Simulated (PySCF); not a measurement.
Computed with TPSSh-D3(BJ)/def2-TZVP // PBE0-D3(BJ)/def2-TZVP in PySCF.

```python
import json, numpy as np
from pyscf import gto, dft
from fastk import lowrank_exchange
atoms = """
F     -0.991568    -1.089186    -0.510512
Si     0.008027    -0.006535     0.039403
F     -0.639463     1.411823    -0.167361
F      1.327030    -0.075067    -0.814571
H      0.295974    -0.241035     1.453042
"""
def scf(charge, spin, dm0=None):
    mol = gto.M(atom=atoms, basis='def2-tzvp', ecp={}, charge=charge, spin=spin, verbose=4, max_memory=3360)
    mf = dft.KS(mol, xc='tpssh').density_fit(auxbasis="def2-universal-jkfit")
    mf.disp = 'd3bj'
    mf.grids.level = 3
    mf.conv_tol = 1e-8
    mf.max_cycle = 60
    mf.kernel(dm0)
    if not mf.converged:
        mf = mf.newton().run(mf.mo_coeff, mf.mo_occ).undo_soscf()
    return mf
mf = scf(0, 0)
lowrank_exchange(mf)  # same exchange matrices as the stock routine, built faster for response steps
e, occ = np.ravel(mf.mo_energy), np.ravel(mf.mo_occ)
ev = 27.211386245988
occupied, empty = np.sort(e[occ > 0]) * ev, np.sort(e[occ == 0]) * ev
print("highest occupied levels (eV):", np.round(occupied[-6:], 3))
print("lowest empty levels (eV):", np.round(empty[:6], 3))
res = dict(converged=bool(mf.converged), energy=mf.e_tot, dispersion=float(mf.get_dispersion()) if mf.do_disp() else 0.0, nlc=bool(mf.do_nlc()), nao=mf.mol.nao, cycles=mf.cycles,
           occupied=occupied[-8:].tolist(), empty=empty[:8].tolist(), dipole=mf.dip_moment().tolist(), s2=float(mf.spin_square()[0]),
           mulliken=mf.mulliken_pop(verbose=3)[1].tolist(), meta_lowdin=mf.mulliken_meta(verbose=3)[1].tolist())
mf.grids = dft.gen_grid.Grids(mf.mol).set(level=2).build()  # coarser grid for the response steps
for singlet, n in ((True, 6), (False, 3)):
    td = mf.TDA(); td.singlet = singlet; td.nstates = n; td.conv_tol = 1e-4; td.kernel(); td.analyze(verbose=3)
    res["singlets" if singlet else "triplets"] = dict(e=(td.e * ev).tolist(), converged=np.ravel(td.converged).tolist(), f=td.oscillator_strength().tolist() if singlet else None)
dm = mf.make_rdm1()
res["vertical"] = []
for charge, spin in [(1, 1)]:
    ion = scf(charge, spin, np.array([dm / 2, dm / 2]) if dm.ndim == 2 else dm.sum(0))
    res["vertical"].append(dict(charge=charge, spin=spin, energy=ion.e_tot, converged=bool(ion.converged), s2=float(ion.spin_square()[0]), homo=float(np.ravel(ion.mo_energy)[np.ravel(ion.mo_occ) > 0].max() * ev)))
json.dump(res, open("result.json", "w"))
```

Output (fastk is a local helper that only speeds up exchange builds; the second block of atomic charges is the meta-Löwdin one):

```
nuclear repulsion = 188.420717170399
number of shells = 50
number of NR pGTOs = 209
number of NR cGTOs = 136
basis = def2-tzvp
ecp = {}

******** <class 'pyscf.df.df_jk.DFRKS'> ********
method = DFRKS
initial guess = minao
damping factor = 0
level_shift factor = 0
DIIS = <class 'pyscf.scf.diis.CDIIS'>
diis_start_cycle = 1
diis_space = 8
diis_damp = 0
SCF conv_tol = 1e-08
SCF conv_tol_grad = None
SCF max_cycles = 60
direct_scf = False
XC library pyscf.dft.libxc version 7.1.2
    S. Lehtola, C. Steigemann, M. J. T. Oliveira, and M. A. L. Marques,  SoftwareX 7, 1–5 (2018)
XC functionals = tpssh
    V. N. Staroverov, G. E. Scuseria, J. Tao, and J. P. Perdew,  J. Chem. Phys. 119, 12129 (2003)
radial grids:
    Treutler-Ahlrichs [JCP 102, 346 (1995); DOI:10.1063/1.469408] (M4) radial grids

becke partition: Becke, JCP 88, 2547 (1988); DOI:10.1063/1.454033
grids dens level: 3
symmetrized grids: False
small_rho_cutoff = 0
Initial guess from minao.
tot grids = 71776
******** <class 'pyscf.df.df.DF'> ********
auxbasis = def2-universal-jkfit
Calc dispersion correction with DFTD3.
Parameters: xc=tpssh, version=d3bj, atm=False
init E= -590.245305950841
  HOMO = -0.405110517814855  LUMO = -0.00377193440327619  gap/eV = 10.92098
cycle= 1 E= -589.860210490249  delta_E= 0.385  |g|= 0.899  |ddm|= 2.03
  HOMO = -0.292350921544823  LUMO = 0.0290291578088336  gap/eV = 8.74520
cycle= 2 E= -589.62417790963  delta_E= 0.236  |g|= 1.57  |ddm|= 1.02
  HOMO = -0.380628895424795  LUMO = 0.0268402868139956  gap/eV = 11.08780
cycle= 3 E= -589.978265909614  delta_E= -0.354  |g|= 0.0247  |ddm|= 0.649
  HOMO = -0.383773620650282  LUMO = 0.0265689787208813  gap/eV = 11.16599
cycle= 4 E= -589.978354146586  delta_E= -8.82e-05  |g|= 0.0101  |ddm|= 0.0237
  HOMO = -0.383582869471166  LUMO = 0.0265267427548723  gap/eV = 11.15965
cycle= 5 E= -589.978367504608  delta_E= -1.34e-05  |g|= 0.00148  |ddm|= 0.00619
  HOMO = -0.383307864640152  LUMO = 0.0267363833519337  gap/eV = 11.15787
cycle= 6 E= -589.978367934804  delta_E= -4.3e-07  |g|= 0.000263  |ddm|= 0.00151
  HOMO = -0.383372169645655  LUMO = 0.0266963821670768  gap/eV = 11.15853
cycle= 7 E= -589.978367947923  delta_E= -1.31e-08  |g|= 5.18e-05  |ddm|= 0.000242
  HOMO = -0.383374862532346  LUMO = 0.0266961917420257  gap/eV = 11.15860
cycle= 8 E= -589.978367948207  delta_E= -2.84e-10  |g|= 2.71e-05  |ddm|= 2.88e-05
  HOMO = -0.383373720888622  LUMO = 0.0266967137840541  gap/eV = 11.15858
Extra cycle  E= -589.978367947997  delta_E= 2.1e-10  |g|= 4.72e-05  |ddm|= 2.78e-05
converged SCF energy = -589.978367947997
highest occupied levels (eV): [-12.282 -12.282 -11.635 -11.635 -11.183 -10.432]
lowest empty levels (eV): [0.726 0.726 1.038 2.851 3.894 5.361]
Calc dispersion correction with DFTD3.
Parameters: xc=tpssh, version=d3bj, atm=False
Dipole moment(X, Y, Z, Debye):  0.24522, -0.19967,  1.20378
 ** Mulliken atomic charges  **
charge of    0F =     -0.27155
charge of    1Si =      0.84627
charge of    2F =     -0.27155
charge of    3F =     -0.27154
charge of    4H =     -0.03163
 ** Mulliken atomic charges  **
charge of    0F =     -0.47991
charge of    1Si =      1.57592
charge of    2F =     -0.47990
charge of    3F =     -0.47991
charge of    4H =     -0.13620
tot grids = 52112

******** <class 'pyscf.tdscf.rks.TDA'> for <class 'pyscf.df.df_jk.DFRKS'> ********
nstates = 6 singlet
deg_eia_thresh = 1.000e-03
wfnsym = None
conv_tol = 0.0001
eigh lindep = 1e-12
eigh level_shift = 0
eigh max_cycle = 100

Excitation energies (eV)
[10.69696345 10.69702888 11.22192576 11.43791368 11.43797131 11.52434322]

** Singlet excitation energies and oscillator strengths **
Excited State   1:     10.69696 eV    115.91 nm  f=0.0843
Excited State   2:     10.69703 eV    115.91 nm  f=0.0843
Excited State   3:     11.22193 eV    110.48 nm  f=0.2087
Excited State   4:     11.43791 eV    108.40 nm  f=0.0328
Excited State   5:     11.43797 eV    108.40 nm  f=0.0328
Excited State   6:     11.52434 eV    107.58 nm  f=0.0000

******** <class 'pyscf.tdscf.rks.TDA'> for <class 'pyscf.df.df_jk.DFRKS'> ********
nstates = 3 triplet
deg_eia_thresh = 1.000e-03
wfnsym = None
conv_tol = 0.0001
eigh lindep = 1e-12
eigh level_shift = 0
eigh max_cycle = 100

Excitation energies (eV)
[ 9.72618311  9.72632124 10.03670787]

** Triplet excitation energies and oscillator strengths **
Excited State   1:      9.72618 eV    127.47 nm  f=0.0000
Excited State   2:      9.72632 eV    127.47 nm  f=0.0000
Excited State   3:     10.03671 eV    123.53 nm  f=0.0000

nuclear repulsion = 188.420717170399
number of shells = 50
number of NR pGTOs = 209
number of NR cGTOs = 136
basis = def2-tzvp
ecp = {}

******** <class 'pyscf.df.df_jk.DFUKS'> ********
method = DFUKS
initial guess = minao
damping factor = 0
level_shift factor = 0
DIIS = <class 'pyscf.scf.diis.CDIIS'>
diis_start_cycle = 1
diis_space = 8
diis_damp = 0
SCF conv_tol = 1e-08
SCF conv_tol_grad = None
SCF max_cycles = 60
direct_scf = False
number electrons alpha = 21  beta = 20
XC library pyscf.dft.libxc version 7.1.2
    S. Lehtola, C. Steigemann, M. J. T. Oliveira, and M. A. L. Marques,  SoftwareX 7, 1–5 (2018)
XC functionals = tpssh
    V. N. Staroverov, G. E. Scuseria, J. Tao, and J. P. Perdew,  J. Chem. Phys. 119, 12129 (2003)
radial grids:
    Treutler-Ahlrichs [JCP 102, 346 (1995); DOI:10.1063/1.469408] (M4) radial grids

becke partition: Becke, JCP 88, 2547 (1988); DOI:10.1063/1.454033
grids dens level: 3
symmetrized grids: False
small_rho_cutoff = 0
tot grids = 71776
******** <class 'pyscf.df.df.DF'> ********
auxbasis = def2-universal-jkfit
Calc dispersion correction with DFTD3.
Parameters: xc=tpssh, version=d3bj, atm=False
init E= -589.978367947997
  alpha nocc = 21  HOMO = -0.383374404093864  LUMO = 0.0266965338826933
  beta  nocc = 20  HOMO = -0.410963073133152  LUMO = -0.383374404093863

WARN: HOMO -0.383374404093864 >= LUMO -0.383374404093863

cycle= 1 E= -589.439106967146  delta_E= 0.539  |g|= 0.221  |ddm|= 0.44
  alpha nocc = 21  HOMO = -0.709522742483373  LUMO = -0.27238674856648
  beta  nocc = 20  HOMO = -0.706224326812915  LUMO = -0.681999194114252
  HOMO = -0.706224326813  LUMO = -0.681999194114  gap/eV = 0.65920
cycle= 2 E= -589.461680901414  delta_E= -0.0226  |g|= 0.133  |ddm|= 0.382
  alpha nocc = 21  HOMO = -0.693184152214032  LUMO = -0.231997167335058
  beta  nocc = 20  HOMO = -0.688857631379117  LUMO = -0.63383954572511
  HOMO = -0.688857631379  LUMO = -0.633839545725  gap/eV = 1.49712
cycle= 3 E= -589.470007165747  delta_E= -0.00833  |g|= 0.0612  |ddm|= 0.141
  alpha nocc = 21  HOMO = -0.682819769103306  LUMO = -0.233494116667749
  beta  nocc = 20  HOMO = -0.678597973277269  LUMO = -0.631022671582911
  HOMO = -0.678597973277  LUMO = -0.631022671583  gap/eV = 1.29459
cycle= 4 E= -589.47115699609  delta_E= -0.00115  |g|= 0.0246  |ddm|= 0.0422
  alpha nocc = 21  HOMO = -0.683308580457675  LUMO = -0.231554691950575
  beta  nocc = 20  HOMO = -0.678914647890261  LUMO = -0.626617831610179
  HOMO = -0.67891464789  LUMO = -0.62661783161  gap/eV = 1.42307
cycle= 5 E= -589.471401695921  delta_E= -0.000245  |g|= 0.00556  |ddm|= 0.0179
  alpha nocc = 21  HOMO = -0.683246035267079  LUMO = -0.23233613527889
  beta  nocc = 20  HOMO = -0.678759770804154  LUMO = -0.626235591404463
  HOMO = -0.678759770804  LUMO = -0.626235591404  gap/eV = 1.42926
cycle= 6 E= -589.471414767025  delta_E= -1.31e-05  |g|= 0.00372  |ddm|= 0.00598
  alpha nocc = 21  HOMO = -0.683193231679523  LUMO = -0.232502398575752
  beta  nocc = 20  HOMO = -0.678682868198362  LUMO = -0.626184878089909
  HOMO = -0.678682868198  LUMO = -0.62618487809  gap/eV = 1.42854
cycle= 7 E= -589.47141700713  delta_E= -2.24e-06  |g|= 0.00312  |ddm|= 0.00375
  alpha nocc = 21  HOMO = -0.683158190818732  LUMO = -0.232654033971719
  beta  nocc = 20  HOMO = -0.678621897841852  LUMO = -0.626136487765324
  HOMO = -0.678621897842  LUMO = -0.626136487765  gap/eV = 1.42820
cycle= 8 E= -589.471420817716  delta_E= -3.81e-06  |g|= 0.000316  |ddm|= 0.0021
  alpha nocc = 21  HOMO = -0.683184774909992  LUMO = -0.2326971353062
  beta  nocc = 20  HOMO = -0.678639805159605  LUMO = -0.626114386163596
  HOMO = -0.67863980516  LUMO = -0.626114386164  gap/eV = 1.42929
cycle= 9 E= -589.471420882872  delta_E= -6.52e-08  |g|= 0.000221  |ddm|= 0.000459
  alpha nocc = 21  HOMO = -0.683145748496882  LUMO = -0.232706205303325
  beta  nocc = 20  HOMO = -0.678602439220931  LUMO = -0.6261054297254
  HOMO = -0.678602439221  LUMO = -0.626105429725  gap/eV = 1.42852
cycle= 10 E= -589.471420906959  delta_E= -2.41e-08  |g|= 2.84e-05  |ddm|= 0.000176
  alpha nocc = 21  HOMO = -0.683144539500704  LUMO = -0.232711159073764
  beta  nocc = 20  HOMO = -0.67860293861515  LUMO = -0.626108616946233
  HOMO = -0.678602938615  LUMO = -0.626108616946  gap/eV = 1.42844
cycle= 11 E= -589.471420906874  delta_E= 8.48e-11  |g|= 4.09e-05  |ddm|= 4.58e-05
  alpha nocc = 21  HOMO = -0.683144004762946  LUMO = -0.232710372572597
  beta  nocc = 20  HOMO = -0.678603127763309  LUMO = -0.626108360695345
  HOMO = -0.678603127763  LUMO = -0.626108360695  gap/eV = 1.42846
Extra cycle  E= -589.471420900452  delta_E= 6.42e-09  |g|= 0.00014  |ddm|= 0.000102
converged SCF energy = -589.471420900452  <S^2> = 0.75717685  2S+1 = 2.007164
```

Cost: roughly 2.6 core-minutes.
